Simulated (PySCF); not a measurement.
# Computed structure and properties of [Hf(NC)3]+

System: [Hf(NC)3]+ (singlet); start: displaced along the imaginary mode (C3v). Method: PySCF 2.14.0, RKS PBE0, Hf def2-SVP with ECP60, N def2-SVP, C def2-SVP; non-relativistic Hamiltonian with scalar-relativistic core potentials where named; density fitting; no spin-orbit coupling.

Input of the relaxation:

```python
mol = gto.M(atom='''
Hf    -0.00000    -0.00000     0.10048
N      2.00412     0.00000    -0.21615
C      3.20780     0.00000    -0.25000
N     -1.00206     1.73561    -0.21615
C     -1.60390     2.77803    -0.25000
N     -1.00206    -1.73562    -0.21615
C     -1.60390    -2.77804    -0.25000''',
    basis={'Hf': 'def2-SVP', 'N': 'def2-SVP', 'C': 'def2-SVP'},
    ecp={'Hf': 'def2-SVP'},
    charge=1, spin=0)
mf = dft.RKS(mol, xc='PBE0')
mf.grids.atom_grid = (50, 194)
mf = mf.density_fit()  # fitting sets: Hf def2-universal-JKFIT, N def2-universal-JKFIT, C def2-universal-JKFIT
mf.conv_tol = 1e-08; mf.max_cycle = 55
mf.kernel(dm0)  # dm0: converged density of the start geometry
# quasi-Newton relaxation in Cartesian coordinates to a largest gradient under 0.00045 Eh/bohr, steps kept in the point group
```

Run from Python with OMP_NUM_THREADS=2; the lines above give its settings. Where DIIS fails, smearing, a level shift and second-order steps follow.
It took 67 s on 2 threads of Arm Neoverse V1, with other jobs on the host, from the converged density of the start.

Course of the relaxation:

| step | energy above end (eV) | largest force component within the symmetry (eV/Å) |
| --- | --- | --- |
| 0 | 0.2098 | 0.649 |
| 1 | 0.1457 | 0.280 |
| 2 | 0.0629 | 0.787 |
| 3 | 0.0272 | 0.388 |
| 4 | 0.0233 | 0.259 |
| 5 | 0.0194 | 0.447 |
| 6 | 0.0168 | 0.295 |
| 7 | 0.0120 | 0.142 |
| 8 | 0.0055 | 0.210 |
| 9 | 0.0015 | 0.098 |
| 10 | 0.0012 | 0.232 |
| 11 | 0.0003 | 0.052 |
| 12 | 0.0001 | 0.037 |
| 13 | 0.0000 | 0.013 |
| 14 | 0.0000 | 0.002 |

Relaxed geometry (C3v):

```xyz
7

Hf    0.0000    0.0000    0.6762
N     1.8366    0.0000   -0.0771
C     2.9293    0.0000   -0.5809
N    -0.9183    1.5906   -0.0771
C    -1.4647    2.5369   -0.5809
N    -0.9183   -1.5906   -0.0771
C    -1.4647   -2.5369   -0.5809
```

| contact | Å |
| --- | --- |
| Hf1–N2 (NC) | 1.985 |
| Hf1–N4 (NC) | 1.985 |
| Hf1–N6 (NC) | 1.985 |

On the finer grid (75, 302):

```
HOMO                                                          : -13.87 eV
LUMO                                                          : -9.49 eV
Dipole about the centre of mass                               : 5.31 D
Set of Mulliken populations of Hf1 outside the core potential : s 2.35, p 6.16, d 1.76, f 0.12
D3(BJ) dispersion energy (not in the energies)                : -0.188 eV
```

```json
{"atom": "Hf1", "Mulliken (e)": "1.61", "Löwdin (e)": "0.88", "spin (e)": "0.00"}
{"atom": "N2", "Mulliken (e)": "-0.32", "Löwdin (e)": "-0.14", "spin (e)": "0.00"}
{"atom": "C3", "Mulliken (e)": "0.12", "Löwdin (e)": "0.18", "spin (e)": "0.00"}
{"atom": "N4", "Mulliken (e)": "-0.32", "Löwdin (e)": "-0.14", "spin (e)": "0.00"}
{"atom": "C5", "Mulliken (e)": "0.12", "Löwdin (e)": "0.18", "spin (e)": "0.00"}
{"atom": "N6", "Mulliken (e)": "-0.32", "Löwdin (e)": "-0.14", "spin (e)": "0.00"}
{"atom": "C7", "Mulliken (e)": "0.12", "Löwdin (e)": "0.18", "spin (e)": "0.00"}
```

On the grid (50, 194), as all that follows. Harmonic modes: a minimum; lowest 65 cm⁻¹ (negative: unstable), highest 2082 cm⁻¹, zero-point energy 0.566 eV.

Taking off one NC (charge -1, singlet; the rest: singlet) in vacuum, both parts rigid, costs 15.53 eV; the small basis without counterpoise inflates it. Most of it is the attraction of opposite charges; other ways to part are cheaper, and one spin state was tried for the rest.

Rigid scan of NC along the line from its metal:

(distance to N2 (Å), energy (eV)): (1.69, 1.783), (1.79, 0.676), (1.89, 0.145), (1.99, 0.000), (2.09, 0.109), (2.19, 0.380), (2.39, 1.169), (2.69, 2.474), (3.09, 3.880), (3.59, 5.007)

One start shape was tried, so this needn't be the lowest isomer.
